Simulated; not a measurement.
Question: Isoelectronic series with 18 electrons, all held in the configuration [Ar], which need not be the ground one along the series. Method: scalar-relativistic Kohn-Sham, LDA (Slater exchange, Perdew-Wang correlation), spin-polarised, spherical densities, finite nucleus; Fermi nuclear charge, rms radius of each element as measured or else 0.836 A^(1/3) + 0.57 fm; computed with a radial shooting solver on a logarithmic mesh with Libxc functionals. Total energies (hartree) and mean radii <r> (bohr) (* marks an orbital that is empty in some or all of the ions):

| ion | E (hartree) | 4p* | 4s* | 3d* | 3p | 3s | 2p | 2s |
|---|---|---|---|---|---|---|---|---|
| Lu53+ | -11778.7948 | 0.3763 | 0.3740 | 0.1721 | 0.1947 | 0.1983 | 0.07219 | 0.08119 |
| Ta55+ | -12535.2785 | 0.3633 | 0.3606 | 0.1664 | 0.1881 | 0.1913 | 0.06986 | 0.07834 |
| Ir59+ | -14134.6084 | 0.3397 | 0.3361 | 0.1560 | 0.1762 | 0.1784 | 0.06559 | 0.07306 |
| Au61+ | -14978.9781 | 0.3289 | 0.3249 | 0.1512 | 0.1707 | 0.1724 | 0.06361 | 0.07060 |
| Tl63+ | -15854.2455 | 0.3188 | 0.3143 | 0.1468 | 0.1655 | 0.1668 | 0.06174 | 0.06825 |
| Bi65+ | -16761.3065 | 0.3091 | 0.3042 | 0.1425 | 0.1606 | 0.1614 | 0.05996 | 0.06601 |
| At67+ | -17701.2022 | 0.3000 | 0.2946 | 0.1385 | 0.1560 | 0.1562 | 0.05826 | 0.06385 |
| Fr69+ | -18674.5757 | 0.2914 | 0.2854 | 0.1347 | 0.1515 | 0.1513 | 0.05663 | 0.06179 |
| Ac71+ | -19683.3812 | 0.2832 | 0.2767 | 0.1311 | 0.1473 | 0.1466 | 0.05509 | 0.05980 |

Estimate the row of Re57+.

Answer: E (hartree) -13320.3049; 4p* 0.3511; 4s* 0.3480; 3d* 0.1610; 3p 0.1820; 3s 0.1847; 2p 0.06767; 2s 0.07563.

Time and hardware: 10 timed runs behind this needed 0.12 to 0.15 s of wall time each (median 0.13 s), on one thread (processor not recorded).
